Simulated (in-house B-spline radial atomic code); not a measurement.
Sn³⁺. Computed with a B-spline radial atomic code. Model: all-electron spherical atom, spin shells full or empty, radial basis limit, no spin-orbit coupling: exact exchange with a local potential (Slater, KLI or optimised effective potential, whose far tail is KLI's), no correlation.

Empty minority-spin level lies below the highest occupied level: each spin potential is zero at infinity, spin occupations fixed.

Exchange potential has not reached -1/r at the last radius.

The run also made RPA and GW results, which its time includes.

The Slater potential averages the orbital exchange potentials with the orbital densities as weights, KLI adds orbital constants, and the optimised effective potential minimises the exact-exchange energy among local potentials. So their energies lie above Hartree-Fock in the order OEP, KLI, Slater. All fall off as −1/r, unlike LDA and GGA exchange.

Command:
```bash
python run_gw.py task.json out
```
Settings (lengths in bohr, energies in hartree):
```
Z                      50
electrons              47
configuration          [Kr] 4d10 5s1
hamiltonian            nr
method                 oep
lmax                   9
spin_polarised         True
box_radius             14.14
intervals              75
ion_configuration      [Kr] 4d10
```

Cost of the run: 10 s on 1 thread of Intel(R) Xeon(R) 6975P-C (Granite Rapids), on a shared host.

Given: hamiltonian non-relativistic; mean-field start exchange-only OEP.

Computed: energy above Hartree-Fock 15.676 millihartree; virial ratio -E/T less 1 0.

```tsv
radius (bohr)	r times exchange potential up (hartree bohr)	r times exchange potential down (hartree bohr)
0.001	-0.040543	-0.040782
0.00126	-0.051029	-0.051331
0.00158	-0.063891	-0.064269
0.00199	?	?
0.0025	-0.10043	-0.10103
0.00314	-0.12538	-0.12613
0.00395	-0.15626	-0.15721
0.00496	-0.1935	-0.19469
0.00624	-0.2384	-0.2399
0.00784	-0.29052	-0.29241
0.00985	-0.34925	-0.35163
0.0124	-0.41256	-0.41557
0.0156	-0.47441	-0.47821
0.0196	-0.52541	-0.53021
0.0246	-0.55173	-0.55781
0.0309	-0.53822	-0.54596
0.0389	-0.49982	-0.50968
0.0489	?	?
0.0615	-0.6833	-0.69848
0.0772	-0.83954	-0.85847
0.0971	-0.93742	-0.96124
0.122	-0.93613	-0.96609
0.153	-0.84697	-0.88462
0.193	-0.9376	-0.98469
0.242	-1.1925	-1.2517
0.305	-1.328	-1.4033
0.383	-1.2476	-1.3428
0.482	-0.87187	-0.99039
0.606	-0.96313	-1.1064
0.761	-1.3158	-1.5029
0.957	-1.4231	-1.6551
1.2	-1.3336	-1.6192
1.51	-1.0849	-1.4531
1.9	-0.90264	-1.2713
2.39	-0.95057	-1.1459
3	-1.0144	-1.0765
3.78	-1.0256	-1.0426
```

Problem. What belongs in the row 0.00199?

Solution. r times exchange potential up (hartree bohr): -0.080261; r times exchange potential down (hartree bohr): -0.080737.

Problem. What belongs in the row 0.0489?

Solution. r times exchange potential up (hartree bohr): -0.53412; r times exchange potential down (hartree bohr): -0.54641.

```tsv
occupied	level (hartree)	Hartree-Fock level (hartree)
1s up	-1029.2	-1042.3
1s down	-1029.5	-1042.3
2s up	-152.93	-158.05
2s down	-153.17	-158.04
2p up	-143.08	-147.56
2p down	?	?
3s up	-30.463	-32.667
3s down	-30.709	-32.659
3p up	-26.401	-28.275
3p down	-26.647	-28.272
3d up	-18.896	-20.23
3d down	-19.142	-20.229
4s up	-5.7585	-6.5775
4s down	-6.0003	-6.559
4p up	-4.4117	-5.03
4p down	-4.6528	-5.0239
4d up	?	?
4d down	-2.4189	-2.4197
5s up	-1.3967	-1.3958
```

Problem. What belongs in the row 2p down?

Solution. level (hartree): -143.32; Hartree-Fock level (hartree): -147.56.

Problem. What belongs in the row 4d up?

Solution. level (hartree): -2.1835; Hartree-Fock level (hartree): -2.4277.

| empty | level (hartree) |
| --- | --- |
| 5s down | -1.532 |
| 5p down | -1.2148 |
| 5p up | -1.1133 |
| 5d down | -0.77464 |
| 5d up | -0.73269 |
| 6s down | ? |
| 6s up | -0.68351 |

Problem. What belongs in the row 6s down?

Solution. level (hartree): -0.71289.

The highest level, 5s up, differs from Hartree-Fock by -0.026 eV and the deepest, 1s down, by +349 eV: a local potential can match the highest level but can't give each shell its own exchange.
